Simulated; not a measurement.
Rg, 111 electrons, occupied as [Rn] 5f14 6d10 7s1 (a chosen configuration; the ground configuration is not known).

Calculated with a radial shooting solver on a logarithmic mesh with Libxc functionals: scalar-relativistic Kohn-Sham, LDA (Slater exchange, VWN5 correlation), spin-polarised, spherical densities, finite nucleus; open shells are filled with parallel spins first (spin-orbit coupling, left out, can overturn this in heavy ions); Fermi nuclear charge, rms radius 6.05 fm (estimated from 0.836 A^(1/3) + 0.57 fm); hard spherical wall at 3 bohr.

Energy parts (eV):
total: -1245121.22
kinetic: 1634275.80
electron-nucleus: -3309282.33
Hartree: 447600.65
exchange-correlation: -17715.33

Orbitals (lengths in bohr, moments of r in powers of bohr; r(max) is where P^2 peaks):
orbital,occ.,eigenvalue (eV),<r^4>,r(max),<1/r>,<r^2>
1s up,1,-187324.8,6.610e-08,0.005409,182.5,0.0001454
1s down,1,-187324.7,6.610e-08,0.005409,182.5,0.0001454
2s up,1,-37939.29,8.096e-06,0.03495,43.11,0.002116
2s down,1,-37939.27,8.096e-06,0.03495,43.11,0.002116
2p up,3,-28706.41,9.649e-06,0.03225,30.98,0.002182
2p down,3,-28706.39,9.649e-06,0.03225,30.98,0.002182
3s up,1,-10120.15,0.0002880,0.1010,15.40,0.01376
3s down,1,-10120.13,0.0002880,0.1010,15.40,0.01376
3p up,3,-7653.731,0.0004216,0.1093,12.12,0.01640
3p down,3,-7653.712,0.0004216,0.1093,12.12,0.01640
3d up,5,-6123.123,0.0003395,0.09050,10.92,0.01400
3d down,5,-6123.105,0.0003395,0.09050,10.92,0.01400
4s up,1,-2853.228,0.005391,0.2239,6.737,0.06152
4s down,1,-2853.202,0.005391,0.2239,6.738,0.06152
4p up,3,-2054.790,0.008681,0.2500,5.499,0.07755
4p down,3,-2054.761,0.008681,0.2500,5.499,0.07755
4d up,5,-1472.695,0.01057,0.2528,4.922,0.08365
4d down,5,-1472.665,0.01057,0.2528,4.922,0.08365
4f up,7,-927.5952,0.009672,0.2130,4.565,0.07582
4f down,7,-927.5663,0.009672,0.2130,4.565,0.07582
5s up,1,-713.3102,0.07847,0.4466,3.192,0.2379
5s down,1,-713.2668,0.07846,0.4466,3.192,0.2379
5p up,3,-447.6631,0.1433,0.5109,2.615,0.3191
5p down,3,-447.6112,0.1432,0.5109,2.615,0.3190
5d up,5,-236.8493,0.2497,0.5627,2.227,0.4124
5d down,5,-236.7832,0.2496,0.5627,2.227,0.4123
5f up,7,-44.3089,0.6862,0.6270,1.770,0.6320
5f down,7,-44.2213,0.6837,0.6269,1.771,0.6313
6s up,1,-108.0704,1.474,0.8923,1.427,1.021
6s down,1,-107.9571,1.470,0.8923,1.427,1.020
6p up,3,-39.6980,3.861,1.093,1.079,1.645
6p down,3,-39.4791,3.827,1.092,1.081,1.639
6d up,5,10.3974,9.683,1.455,0.7886,2.711
6d down,5,10.8756,9.595,1.448,0.7917,2.697
6f up,0,50.5410,17.27,1.982,0.6460,3.790
6f down,0,51.2399,17.22,1.979,0.6472,3.783
7s up,1,13.8774,16.27,1.921,0.6930,3.658
7s down,0,14.5828,16.23,1.918,0.6938,3.653
7p up,0,39.4192,19.66,2.148,0.7050,3.972
7p down,0,40.1033,19.67,2.147,0.7038,3.975
7d up,0,76.1329,19.62,2.321,0.7807,3.779
7d down,0,76.6531,19.69,2.320,0.7788,3.789

The highest occupied level is 7s up at 13.877 eV. Summed over all electrons, <r^2> = 60.71 bohr^2, which gives a Langevin (diamagnetic) susceptibility term of -48.1 x 10^-6 cm^3/mol. Spin moment in Bohr magnetons: 1.

Run time: the run behind this took 0.36 s of wall time on one thread (processor not recorded).
